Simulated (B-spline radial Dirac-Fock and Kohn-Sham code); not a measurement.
Dipole and non-dipole photoemission parameters of Po 4d5/2

System: the Po atom, [Xe] 4f14 5d10 6s2 6p4; threshold 473.0 eV (tabulated edge). Calculated with an atomic code on a B-spline grid, using Dirac-Hartree-Slater photoionisation with a Latter tail; cross sections with all multipoles, angular parameters from the dipole term and its interference with E2.

For linearly polarised light dσ/dΩ = σ/(4π) [1 + β P₂(cos θ) + (δ + γ cos²θ) sin θ cos φ], with θ from the polarisation vector and φ the angle between the beam and the projection of the electron momentum on the plane normal to the polarisation.

| hν (eV) | σ (kb) | β | γ | δ |
| --- | --- | --- | --- | --- |
| 521 | 321 | -0.226 | 0.056 | -0.009 |
| 571 | 346 | -0.590 | -0.063 | 0.055 |
| 600 | 359 | -0.493 | -0.128 | 0.108 |
| 800 | 371 | 0.324 | 0.147 | 0.123 |
| 840 | 363 | 0.430 | 0.183 | 0.106 |
| 1253.6 | 245 | 1.000 | 0.106 | 0.018 |
| 1880 | 127 | 1.255 | -0.051 | 0.008 |
| 2000 | 113 | 1.278 | -0.056 | 0.010 |
| 2520 | 70.7 | 1.335 | -0.021 | 0.018 |
| 2984.4 | 48.5 | 1.353 | 0.054 | 0.027 |
| 3230 | ? | ? | ? | ? |
| 3380 | 36.3 | 1.357 | 0.134 | 0.034 |
| 4060 | 23.1 | 1.349 | 0.283 | 0.047 |
| 4960 | 13.7 | 1.324 | 0.482 | 0.063 |
| 5400 | 10.9 | 1.309 | 0.577 | 0.072 |
| 5414.7 | 10.8 | 1.308 | 0.580 | 0.072 |
| 5770 | 9.06 | 1.295 | 0.653 | 0.078 |
| 15000 | 0.480 | 0.990 | 1.884 | 0.252 |

Q: Give the values at 3230 eV.

A: σ = 40.4 kb, β = 1.356, γ = 0.103, δ = 0.032.
